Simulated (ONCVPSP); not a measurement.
# Co (Z = 27): ONCV pseudisation with PBE, scalar-relativistic reference atom.

ONCVPSP 4.0.1 input, shortened (lines: element, Z, core and valence counts, functional; n l f; lmax; l rc ep ncon nbas qcut; lloc lpopt rc5 dvloc0; l nproj debl; icmod fcfact rcfact), PBE, scalar-relativistic:

```
  Co 27.00    5    2        4      upf
    1    0    2.00
    2    0    2.00
    2    1    6.00
    3    0    2.00
    3    1    6.00
    3    2    7.00
    4    0    2.00
    2
    0    1.85    0.00    4    8    4.30
    1    1.55    0.04    4    9    4.30
    2    1.45    0.00    4    9   12.20
    4    5    1.00    2.00
    0    3    1.90
    1    2    0.80
    2    2    3.60
    3    5.00    1.75
```

Problem. Does the generator finish with these settings?

Solution. No. ONCVPSP 4.0.1 stopped with "optimize: ERROR ps0norm > uunorm, code will stop": the continuity conditions at rc already need more norm inside rc than the all-electron wave has, so norm conservation cannot be met. It happened in the p channel.

The ONCVPSP run behind this lasted 0.77 s of wall time on one thread (processor not recorded).
